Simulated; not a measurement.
Results of a calculation; reference values are marked as such.
The thulium ion Tm2+, 67 electrons, occupied as [Xe] 4f12 5d1 (not the ground configuration).

Level of theory: Dirac Kohn-Sham, XLYP, spin-unpolarised, spherical densities, finite nucleus; open shells are shared between the two j in proportion to 2j + 1; Fermi nuclear charge, rms radius 5.2256 fm (a radial shooting solver on a logarithmic mesh with Libxc functionals).

Energy parts (Ry):
part                       energy
total                 -27163.0172
kinetic                30072.1202
electron-nucleus      -67217.4869
Hartree                10558.1536
exchange-correlation    -575.8041

Orbitals (lengths in bohr, moments of r in powers of bohr; r(max) is where P^2 peaks):
orbital     occ.  eigenvalue (Ry)       <r^4>   <1/r>   r(max)  small-component weight
1s1/2          2        -4353.676   8.080e-07   79.07  0.01261                6.68e-02
2s1/2          2        -735.4625   0.0001243   19.05  0.07207                1.50e-02
2p1/2          2        -701.1951  0.00007586   19.03  0.05402                1.50e-02
2p3/2          4        -629.1256   0.0001046   16.42  0.06034                1.38e-02
3s1/2          2        -166.5552    0.004695   6.978   0.2035                4.84e-03
3p1/2          2        -151.4525    0.004200   6.895   0.1912                4.78e-03
3p3/2          4        -136.2377    0.005335   6.227   0.2043                4.42e-03
3d3/2          4        -110.4275    0.003727   6.114   0.1611                4.31e-03
3d5/2          6        -107.1026    0.004012   5.952   0.1648                4.20e-03
4s1/2          2        -34.09380      0.1138   2.923   0.4646                1.56e-03
4p1/2          2        -28.01540      0.1271   2.814   0.4662                1.48e-03
4p3/2          4        -24.56935      0.1619   2.583   0.4942                1.35e-03
4d3/2          4        -14.55688      0.2221   2.362   0.4957                1.16e-03
4d5/2          6        -13.92824      0.2403   2.305   0.5047                1.12e-03
5s1/2          2         -5.28402       4.102   1.102    1.083                3.24e-04
5p1/2          2         -3.60445       6.895  0.9722    1.177                2.57e-04
5p3/2          4         -3.15548       9.367  0.8905    1.263                2.22e-04
4f5/2    5.14286         -1.80664       1.581   1.759   0.4896                7.06e-04
4f7/2    6.85714         -1.71332       1.758   1.732   0.4948                6.89e-04
5d3/2        0.4         -1.13606       68.49  0.5647    1.763                8.90e-05
5d5/2        0.6         -1.10487       75.63  0.5484    1.813                8.41e-05

The highest occupied level is 5d5/2 at -15.032 eV. The density falls to 0.001 e/bohr^3 at r = 3.63 bohr. Summed over all electrons, <r^2> = 39.93 bohr^2, which gives a Langevin (diamagnetic) susceptibility term of -31.6 x 10^-6 cm^3/mol. The electron density at the nucleus is 9.502e+05 e/bohr^3.

Cost: the run behind this took 0.17 s (wall time) on one thread (processor not recorded).
